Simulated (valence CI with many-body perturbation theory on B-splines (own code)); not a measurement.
# Hyperfine factors and g values of Ts XLV

Computed by configuration interaction combined with many-body perturbation theory (CI+MBPT): five valence electrons over a frozen Dirac-Fock core [Xe] 4f14, a basis of 7 s, 7 p, 8 d, 6 f, 4 g, 1 h functions for each j, with the one-electron correlation potential Σ1, the two-electron term Σ2, the three-electron term Σ3, Breit, model QED; selected CI, second order for the rest (own B-spline code, finite nucleus).

No measured spectrum was set against this ion. As an estimate, large intervals hold to a few tenths of a per cent, small ones and those within an open d or f shell to about a per cent. The list stops below the first excitations out of the core. Only levels of the ground parity were solved; by the run's estimate the other parity begins above the list, which can be wrong where configurations are misplaced. The start configuration was taken from a lighter ion of the sequence.

A/g_I is the dipole constant over the nuclear g factor μ/I (μ in nuclear magnetons, uniformly magnetised nucleus), B/Q the quadrupole constant per barn. Both hold the static response of the core; the bare values leave it out. Large factors of s and p1/2 electrons are usually good to 5 to 10 %; those of open d and f shells near neutrality can be off by tens of per cent, and small factors of p3/2, d and f electrons come from cancelling terms and can be off by a factor of two or in sign, in half-filled shells by more. B is blank for J = 1/2, where it vanishes, and for nearly pure S terms. Energies count from the lowest level.

Levels are named by their leading jj configuration (3d3/2^4 stands for four electrons in 3d with j = 3/2), which in mixed levels can hold well under half, so a name can repeat and another be missing. Letters in brackets count levels of one name in rising energy.

```tsv
Level	E (cm⁻¹)	g	A/g_I (MHz)	A/g_I bare	B/Q (MHz/b)	B/Q bare
(5d3/2^4 5d5/2) J=5/2	0	1.230	10600	16200	38200	33600
(5d3/2^3 5d5/2^2) J=5/2 [a]	379110	1.324	2270	8110	10500	8700
(5d3/2^3 5d5/2^2) J=7/2 [a]	410950	1.176	13600	18000	48500	44400
(5d3/2^3 5d5/2^2) J=3/2 [a]	415700	1.116	20400	25400	35600	32500
(5d3/2^3 5d5/2^2) J=11/2	419230	1.094	21000	25200	-11400	-12300
(5d3/2^3 5d5/2^2) J=9/2	432190	1.132	17700	22100	44800	40600
(5d3/2^3 5d5/2^2) J=5/2 [b]	442350	1.122	18700	23100	-4360	-3660
(5d3/2^3 5d5/2^2) J=7/2 [b]	453470	1.056	24300	28300	-54700	-50200
(5d3/2^3 5d5/2^2) J=1/2	455050	1.699	-25400	-15600		
(5d3/2^3 5d5/2^2) J=3/2 [b]	505710	0.814	43500	45500	-51600	-47400
(5d3/2^2 5d5/2^3) J=5/2 [a]	786150	1.352	-1440	3820	1110	1030
(5d3/2^2 5d5/2^3) J=7/2 [a]	812610	1.213	10700	15400	-242	-215
(5d3/2^2 5d5/2^3) J=11/2	817900	1.099	20300	24300	104	125
(5d3/2^2 5d5/2^3) J=9/2 [a]	821310	1.147	16300	20600	-2030	-1860
(5d3/2^2 5d5/2^3) J=1/2 [a]	831150	0.411	78600	78900		
(5d3/2^2 5d5/2^3) J=13/2	835790	1.072	22600	26400	-93.3	-41.4
(5d3/2^2 5d5/2^3) J=3/2 [a]	838000	1.160	15400	19900	-257	-363
(5d3/2^2 5d5/2^3) J=5/2 [b]	839840	1.020	26800	30400	-2490	-2150
(5d3/2^2 5d5/2^3) J=9/2 [b]	858210	1.108	19600	23700	587	558
(5d3/2^2 5d5/2^3) J=7/2 [b]	863270	0.988	29700	33100	-944	-798
(5d3/2^2 5d5/2^3) J=5/2 [c]	866340	1.057	23800	27600	1680	1410
(5d3/2^2 5d5/2^3) J=3/2 [b]	866460	0.872	39200	41800	2490	2400
(5d3/2^2 5d5/2^3) J=1/2 [b]	883960	1.738	-32600	-24400		
(5d3/2^2 5d5/2^3) J=7/2 [c]	887600	1.031	26000	29700	243	167
(5d3/2^2 5d5/2^3) J=9/2 [c]	911080	1.105	19800	23900	5450	5210
(5d3/2^2 5d5/2^3) J=3/2 [c]	947100	1.182	13300	17900	-4650	-4330
(5d3/2^2 5d5/2^3) J=5/2 [d]	961920	1.180	13500	18000	4290	4120
```

Cost: the calculation behind this took 4.5 min of wall time on one thread of Arm Neoverse V2. The host was shared with other jobs, which can slow a run.
